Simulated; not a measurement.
Reactions of C₆H₁₈InN₃, SMILES `C[N](C)[In]([N](C)C)[N](C)C`.

Isolated molecules relaxed with PBE0-D4/def2-TZVP; ΔE leaves out vibrations. CCSD(T)/CBS is the MP2 limit (def2-TZVPP, def2-QZVPP) plus CCSD(T) − MP2 in def2-TZVPP, frozen cores. This one scheme is used for every species, atoms too. DFT in def2-TZVPP. B3LYP here is the variant with VWN-RPA as its local correlation; programs differ in this. Open shells (•) are unrestricted, without spin–orbit coupling. Spin–orbit coupling would lower the free atoms: a little for C; strongly for In. def2 core potentials past Kr. For In outer-core shells are correlated without core-valence functions, so the limit isn't a true one: a few kJ/mol of doubt a bond, and 10 to 20 or more in all where bonds break to atoms. Scalar relativity is left out up to krypton. Each species was taken in one conformer, which may not be the lowest.

```
                                                                                       reaction  PBE0-D4 (kJ/mol)  LDA (SPW92) (kJ/mol)  B3LYP-D4 (kJ/mol)  MP2/CBS(def2) (kJ/mol)
`C[N](C)[In]([N](C)C)[N](C)C` + `[SH][Zn][Cl]` → `C[N](C)[In]([SH])[N](C)C` + `C[N](C)[Zn][Cl]`                -9                   -14                 -9                      -4
         `C[N](C)[In]([N](C)C)[N](C)C` + `[SiH3]S` → `C[N](C)[In]([SH])[N](C)C` + `CN(C)[SiH3]`               -88                   -87                -90                     -84
                                      `C[N](C)[In]([N](C)C)[N](C)C` → 6 C• + 18 H• + In• + 3 N•             10282                 11743              10260                   10352
                       `C[N](C)[In]([N](C)C)[N](C)C` + H₂S → `C[N](C)[In]([SH])[N](C)C` + `CNC`              -105                   -97                -98                     -94
```

Give the CCSD(T)/CBS values in the same order. (Best estimate.)

Computed: -1, -83, 10254, -93 kJ/mol.

Largest T1 diagnostic: 0.015, for In•.

Wall-clock times of runs on species here (3 to 28 atoms): PBE0-D4/def2-TZVPP single point (8 runs), 0.25 to 4.9 s each on 2 to 8 threads, plus one NVIDIA H100 GPU for 2 of the runs; CCSD(T)/def2-QZVPP single point, 8 s on 2 threads; MP2/def2-QZVPP single point (5 runs), 5.5 to 18 s each on 2 to 4 threads, plus one NVIDIA H100 GPU for 2 of the runs; PBE0-D4/def2-TZVP vibrational analysis (6 runs), 2.9 s to 1.9 min each on 2 to 8 threads. They ran on various AMD EPYC, Arm Neoverse and Intel Xeon processors (where recorded). Some hosts and some GPUs were shared with other jobs. The program was a development build.
